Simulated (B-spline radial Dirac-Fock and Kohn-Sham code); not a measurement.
**X-ray lines that fill the 2s vacancy in Hs²⁺**

System: Hs²⁺, [Rn] 5f14 6d5 7s1 (predicted ground configuration).

These are calculated numbers from a radial finite-basis atomic code; the model is independent-particle rates on relativistic LDA orbitals of the hole state (multipoles up to L = 3, Coulomb Auger matrix elements, transition energies from Dirac-Fock).

```csv
line,multipole,energy (eV),width (meV),share (%)
L1-L3,E1,9775.2,815,14.0
Lβ4,E1,25960.4,2190,37.5
Lβ3,E1,28064.9,1050,18.0
L1-M4,E2,28810.9,141,2.42
L1-M5,E2,29183.6,207,3.54
Lγ2,E1,32366.4,613,10.5
Lγ3,E1,32961.3,384,6.59
L1-N4,E2,33323.3,27.6,0.473
L1-N5,E2,33423.2,44.6,0.764
L1-N6,E3,33900.4,0.784,0.0134
L1-N7,E3,33928.5,0.929,0.0159
L1-O2,E1,34205.2,173,2.97
Lγ4,E1,34367.3,113,1.93
L1-O4,E2,34518.5,6.21,0.106
L1-O5,E2,34542.3,10.2,0.174
L1-P2,E1,34691.9,35.4,0.607
L1-P3,E1,34723.7,20.7,0.355
```

The listed lines hold 100.0 % of the radiative rate. The radiative width is 5.83 eV in the length form and 5.90 eV in the velocity form; the two differ because the transition energies are not eigenvalue differences of the potential that gave the orbitals.
